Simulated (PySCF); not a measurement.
Sg⁶⁹⁺: ionisation energy

Sg⁶⁹⁺ [Kr] 4d1 [4d3/2^1, M_J = 3/2] → Sg⁷⁰⁺ [Kr], as a difference of total energies. All numbers are calculated (PySCF 2.14, the two-component X2C-1e Hamiltonian, in an uncontracted even-tempered set (15 s from 14 bohr⁻², ratio 2.8; 14 p from 18 bohr⁻², ratio 2.8; 9 d from 18 bohr⁻², ratio 2.8; 3 f from 64 bohr⁻², ratio 3)). Correlated levels: [Ar] 3d10 frozen; the 88 highest virtual spinors dropped. "Screened" scales the spin-orbit matrix elements by Boettger's factors to mimic the two-electron term; Breit and QED terms are absent.

```tsv
method	ionisation energy (eV)
GHF (spin-free)	4956.2
GMP2 (spin-free)	4955.9
GHF (screened spin-orbit)	5029.7
GMP2 (screened spin-orbit)	5029.6
```

Breit and QED terms and the two-electron picture change are absent.

The spin-free rows lack the spin-orbit shift.

For comparison: 5030 ± 50 eV (theoretical estimate listed by NIST; NIST Atomic Spectra Database, ionization energies).
